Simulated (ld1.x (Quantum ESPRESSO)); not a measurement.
**Cutoff test, Co, TM**

Co, norm-conserving Troullier–Martins (Kleinman–Bylander form), made with ld1.x (Quantum ESPRESSO) 7.5 (PBE, scalar-relativistic). Core [Ne], reference 3s2 3p6 3d7 4s2 4p0. Waves: 3s (bound): rc 1.20 bohr; 3p (bound): rc 0.95 bohr; 3d (bound): rc 1.55 bohr. Local part: the d channel. Core correction: Bessel-smoothed model core inside 0.65 bohr.

Occupied shells without a wave of their own: 4s. They enter only through the test configuration that unscreens the potential, and ld1.x also counts them in the model core charge.

The pseudo-atom Hamiltonian at the reference potential is diagonalised in spherical Bessel functions j_l(qr) that vanish at 20 bohr, with q² up to the cutoff. All-electron valence levels (Ry): 3s -7.5266, 4s -0.4020, 3p -4.8242, 4p -0.0938, 3d -0.6030.

Question: How do the lowest levels (Ry) of each channel move with the cutoff, and are there ghosts?

Answer:

```
cutoff (Ry)     s #1     s #2    s #3     p #1     p #2     d #1    d #2    f #1    f #2  Σ f·Δε (mRy)
          8  -6.5333  -0.2966  0.0139  -1.3444  -0.0086   0.0598  0.1405  0.1121  0.2371       27759.7
         18  -7.4563  -0.3738  0.0062  -3.2711  -0.0515   0.0594  0.1381  0.1121  0.2371       14195.7
         30  -7.4783  -0.3873  0.0049  -4.4063  -0.0726   0.0583  0.1323  0.1121  0.2371        7305.9
         50  -7.5131  -0.4054  0.0028  -4.7884  -0.0814  -0.2157  0.0636  0.1121  0.2371        2989.9
         70  -7.5238  -0.4182  0.0012  -4.8204  -0.0835  -0.5258  0.0621  0.1121  0.2371         579.7
        110  -7.5254  -0.4236  0.0006  -4.8225  -0.0838  -0.6022  0.0619  0.1121  0.2371          18.7
        160  -7.5265  -0.4238  0.0005  -4.8242  -0.0838  -0.6027  0.0619  0.1121  0.2371           2.1
        260  -7.5266  -0.4238  0.0005  -4.8242  -0.0838  -0.6029  0.0619  0.1121  0.2371           0.0
        400  -7.5266  -0.4238  0.0005  -4.8242  -0.0838  -0.6029  0.0619  0.1121  0.2371           0.0
```

Result: no extra level below or beside the all-electron valence levels (s, p, d, f tested); 10 mRy is reached at 140 Ry and 1 mRy at 200 Ry.

The potential misses its own reference levels by up to 0.3 eV. ld1.x takes every shell without a wave as core, so the model core holds the 4s electrons as well and exchange and correlation see them twice. This cancels in the reference configuration, but the file is broken for other ones, and its errors say nothing about a proper core correction. Its largest configuration-test error is -3258 meV.

The calculation behind this took 1.9 s of wall time on one thread (processor not recorded).
